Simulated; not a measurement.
Program: an electronic-structure code.

Input file:

```yaml
crystal:
  periodic: [false, false, false]
  atoms:
    - { symbol: Si, position_ang: [-0.489805, 0.365493, -0.074361] }
    - { symbol: O, position_ang: [-0.135138, 0.262095, 1.534191] }
    - { symbol: H, position_ang: [0.448583, -0.451379, 1.824425] }
    - { symbol: Cl, position_ang: [1.215216, 0.845565, -1.173116] }
    - { symbol: H, position_ang: [-1.413494, 1.511639, -0.191636] }
    - { symbol: Si, position_ang: [-1.323033, -1.634078, -0.951006] }
    - { symbol: H, position_ang: [-2.601352, -1.988844, -0.282567] }
    - { symbol: H, position_ang: [-1.55545, -1.50568, -2.410522] }
    - { symbol: H, position_ang: [-0.345838, -2.727473, -0.708134] }
    - { symbol: H, position_ang: [1.442103, -2.52561, 1.894466] }
    - { symbol: H, position_ang: [-0.339805, 0.465493, -0.074361] }
basis:
  gaussian: { orbitals: "6-31G*" }
hamiltonian:
  xc: cam_b3lyp
neb:
  order_check: false
  images: 5
  f_tol: 0.03
  max_iterations: 8
  spring: 20.0
  final_atoms:
    - { symbol: Si, position_ang: [0.4237611, 0.126624, -0.34130577] }
    - { symbol: O, position_ang: [-0.04829051, -1.08368077, 2.0727303] }
    - { symbol: H, position_ang: [-0.93503887, -1.12046626, 2.45862464] }
    - { symbol: Cl, position_ang: [0.84370545, 1.06794353, -2.17310365] }
    - { symbol: H, position_ang: [-0.18223748, 1.17527792, 0.50543388] }
    - { symbol: Si, position_ang: [-1.00830621, -1.67496871, -0.73705282] }
    - { symbol: H, position_ang: [-2.25135548, -1.54244035, 0.06903708] }
    - { symbol: H, position_ang: [-1.39976585, -1.77864728, -2.16611632] }
    - { symbol: H, position_ang: [-0.35235739, -2.9511317, -0.34524819] }
    - { symbol: H, position_ang: [1.73951143, -0.28942757, 0.18758131] }
    - { symbol: H, position_ang: [0.34867482, -1.94698382, 2.25612155] }
  initial_path: idpp
```

Run as:

```bash
$ dft run input.yaml --threads 2 --pin off --max-ram 3072MiB --backend cpu --events-out ev --progress --plain --runs-dir out
```

What happens when this is run, and what is wrong with the input?

The last atom was typed 0.18 Å from the first. The program accepted the input, but its numbers aren't properties of this system. The run was cut off at its time limit.

```
WARN: NEB end point (image 0): max|allowed force component| = 3.700e3 eV/Å (the criterion of neb.relax_end_points is 1.000e-2). That is over neb.f_tol: it is no minimum, so the barrier can be far off. Relax it first
NEB end point (image 6): max|allowed force component| = 1.479e-2 eV/Å (the criterion of neb.relax_end_points is 1.000e-2)
NEB iter   1: max|band force component| = 7.715e1 eV/Å  barrier→ = 0.0000 eV  barrier← = 459.3482 eV  Δτ_max = 0.2000 Å  (230 SCF iters)
NEB iter   2: max|band force component| = 2.922e1 eV/Å  barrier→ = 0.0000 eV  barrier← = 459.3482 eV  Δτ_max = 0.2000 Å  (168 SCF iters)
NEB iter   3: max|band force component| = 1.563e1 eV/Å  barrier→ = 0.0000 eV  barrier← = 459.3482 eV  Δτ_max = 0.2000 Å  (163 SCF iters)
NEB iter   4: max|band force component| = 7.004e0 eV/Å  barrier→ = 0.0000 eV  barrier← = 459.3482 eV  Δτ_max = 0.2000 Å  (162 SCF iters)
NEB iter   5: max|band force component| = 3.310e0 eV/Å  barrier→ = 0.0000 eV  barrier← = 459.3482 eV  Δτ_max = 0.2000 Å  (156 SCF iters)
NEB iter   6: max|band force component| = 3.303e0 eV/Å  barrier→ = 0.0000 eV  barrier← = 459.3482 eV  Δτ_max = 0.2000 Å  (148 SCF iters)
Error: SIGTERM received: run cancelled behind 340 evaluations of the mean field
```

Time and hardware: the CAM-B3LYP/6-31G* path search behind this (11 atoms in its input) was stopped at its time limit after 90 s of wall time on 2 threads of Arm Neoverse V2, with a peak memory of 0.22 GiB. The host was shared, so the time is rough. The program was a development build.
